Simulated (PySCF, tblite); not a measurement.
A complex of Al3+, ammonia and carbon dioxide

A gas-phase complex of Al3+, ammonia and carbon dioxide; charge +3, singlet. The structure comes from a short search (6 tight-binding starts) and was relaxed by PBE0-D3(BJ)/def2-SVPD; another way of binding may lie lower. Frequencies by PBE0-D3(BJ)/def2-SVPD show no clear imaginary mode.

```json
{"part": "1", "name": "Al3+", "SMILES": "[Al+3]", "atoms": "1", "charge": "+3", "multiplicity": "1"}
{"part": "2", "name": "ammonia", "SMILES": "N", "atoms": "2–5", "charge": "0", "multiplicity": "1"}
{"part": "3", "name": "carbon dioxide", "SMILES": "O=C=O", "atoms": "6–8", "charge": "0", "multiplicity": "1"}
```

```xyz
8

Al    0.075   -1.008   -0.049
N    -1.611   -1.692   -0.573
H    -1.893   -1.434   -1.551
H    -1.673   -2.740   -0.547
H    -2.409   -1.366    0.026
O     1.594   -0.381    0.421
C     2.695    0.061    0.760
O     3.691    0.461    1.066
```
Atom numbers follow the order of the file, from 1.

| contact | kind (by geometry) | distance (Å) | angle (°) |
| --- | --- | --- | --- |
| Al1···O6 | bond | 1.709 | - |
| Al1···N2 | bond | 1.893 | - |

The parts are joined by the bonds Al1–O6 and Al1–N2, so these are energies of forming such bonds; deforming the relaxed parts to their shape in the adduct costs 9.2 kcal/mol, which the interaction energies leave out.

Interaction energies are complex less parts, with the parts frozen as they stand in it; counterpoise-corrected, in kcal/mol (PySCF).

(1) Give the interaction energy at each level run.

(2) What holds them together? Decompose the wB97M-D3(BJ)/def2-TZVPD energy: frozen parts, their antisymmetrised product, then relaxation.

The parts were also relaxed and run alone, at the levels used for the complex: shieldings by PBE0/pcSseg-2.

(3) How do these values change when the complex forms?

(4) What are the binding energy from relaxed parts (wB97M-D3(BJ)/def2-TZVPD), and ΔH and ΔG of association at 298.15 K and 1 atm?

Answers

(1) 
| level | interaction | superposition error removed |
| --- | --- | --- |
| wB97M-D3(BJ)/def2-TZVPD | -398.33 | -0.41 |
| PBE0-D3(BJ)/def2-TZVPD | -401.41 | -0.41 |

(2) electrostatic -185.5, Pauli repulsion +86.3, orbital relaxation -297.3, dispersion correction -2.2 kcal/mol, which sum to the value before the counterpoise correction; the Pauli term holds the exchange-correlation of the frozen density too. Of the attraction, 61 % is orbital relaxation, 38 % is electrostatic, 0 % is dispersion correction.

(3) 
```tsv
property	alone	in the complex	change
shielding of Al1 (ppm)	766.2	559.7	-206.5
shielding of O6 (ppm)	212.6	295.9	+83.3
shielding of N2 (ppm)	262.5	238.0	-24.5
```

(4) -389.17 kcal/mol, -385.68 with zero-point energy; ΔH -387.2 and ΔG -370.0 kcal/mol, from harmonic vibrations by PBE0-D3(BJ)/def2-SVPD with low modes damped.

Multiply charged ions in the gas phase bind far more strongly than in solution.

The 4 runs behind this took 6.5 min in all, one thread each of Arm Neoverse V2 on a shared host, launched as `OMP_NUM_THREADS=1 python cluster_run.py task.json out`.
